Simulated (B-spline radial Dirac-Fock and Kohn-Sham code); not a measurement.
## Electron momentum distribution of Am⁵⁵⁺: Compton profiles

System: Am⁵⁵⁺, configuration [Kr] 4d4.

The run's input, task.json:

```json
{"items": [{
  "Z": 95,
  "q": 55,
  "cfg": [[1, 0, 2], [2, 0, 2], [2, 1, 6], [3, 0, 2], [3, 1, 6], [3, 2, 10], [4, 0, 2], [4, 1, 6], [4, 2, 4]],
  "A": 243,
  "rrms": 5.9048,
  "do": ["scatter"],
  "s": [0.0, 0.05, 0.1, 0.15, 0.2, 0.25, 0.3, 0.35, 0.4, 0.45, 0.5, 0.6, 0.7, 0.8, 0.9, 1.0, 1.1, 1.2, 1.4, 1.6, 1.8, 2.0, 2.5, 3.0, 3.5, 4.0, 5.0, 6.0],
  "pz": [0, 0.1, 0.2, 0.3, 0.4, 0.5, 0.6, 0.8, 1.0, 1.2, 1.4, 1.6, 1.8, 2.0, 2.5, 3.0, 4.0, 5.0, 7.0, 10.0, 15.0, 20.0, 30.0, 40.0, 60.0, 100.0],
  "hv_scatter": [5000, 10000, 17479.3, 50000, 100000, 200000, 500000, 1000000]
}]}
```

Run with: `python xray_run.py task.json out`

The computed values come from a radial finite-basis atomic code: the impulse approximation on configuration-average Dirac-Fock orbitals. pz is in atomic units of momentum; subshell profiles are per electron, for a selection of subshells; open shells are spread over both j values by their weights.

| pz | J total | J 3s1/2 | J 3d5/2 | J 4d3/2 | J 4d5/2 |
| --- | --- | --- | --- | --- | --- |
| 0 | 1.457 | 0.0545 | 0.0237 | 0.0472 | 0.0482 |
| 0.5 | 1.454 | 0.0543 | 0.0237 | 0.0472 | 0.0482 |
| 0.6 | 1.453 | 0.0542 | 0.0237 | 0.0472 | 0.0482 |
| 0.8 | 1.450 | 0.0540 | 0.0237 | 0.0472 | 0.0482 |
| 1 | 1.446 | 0.0537 | 0.0237 | 0.0472 | 0.0482 |
| 1.2 | 1.440 | 0.0534 | 0.0237 | 0.0472 | 0.0482 |
| 1.4 | 1.434 | 0.0530 | 0.0237 | 0.0472 | 0.0482 |
| 1.6 | 1.427 | 0.0525 | 0.0237 | 0.0472 | 0.0482 |
| 1.8 | 1.419 | 0.0520 | 0.0237 | 0.0472 | 0.0482 |
| 2 | 1.410 | 0.0514 | 0.0237 | 0.0472 | 0.0482 |
| 2.5 | 1.382 | 0.0497 | 0.0237 | 0.0471 | 0.0481 |
| 3 | 1.349 | 0.0478 | 0.0237 | 0.0470 | 0.0480 |
| 4 | 1.265 | 0.0432 | 0.0236 | 0.0463 | 0.0472 |
| 5 | 1.164 | 0.0380 | 0.0236 | 0.0447 | 0.0454 |
| 7 | 0.9444 | 0.0271 | 0.0234 | 0.0370 | 0.0369 |
| 10 | 0.6796 | 0.0139 | 0.0223 | 0.0192 | 0.0184 |
| 15 | 0.4352 | 0.00504 | 0.0176 | 0.00390 | 0.00377 |
| 20 | 0.2820 | 0.00433 | 0.0114 | 0.00282 | 0.00297 |
| 30 | 0.1244 | 0.00265 | 0.00333 | 0.00155 | 0.00147 |
| 40 | 0.06253 | 0.000772 | 0.000853 | 0.000479 | 0.000414 |
| 60 | 0.02116 | 0.000137 | 6.83e-05 | 4.49e-05 | 3.32e-05 |
| 100 | 0.005125 | 9.28e-05 | 1.40e-06 | 1.19e-06 | < 1e-6 |

J(0) = 1.457. The 4p3/2 subshell gives the largest part, 18 %.

Mean momentum ⟨p⟩ by subshell (a.u.): 1s1/2 119, 2s1/2 42.1, 2p1/2 54.5, 2p3/2 43.0, 3s1/2 21.1, 3p1/2 25.0, 3p3/2 21.7, 3d3/2 25.9, 3d5/2 24.9, 4s1/2 12.7, 4p1/2 14.2, 4p3/2 13.0, 4d3/2 14.7, 4d5/2 14.4.
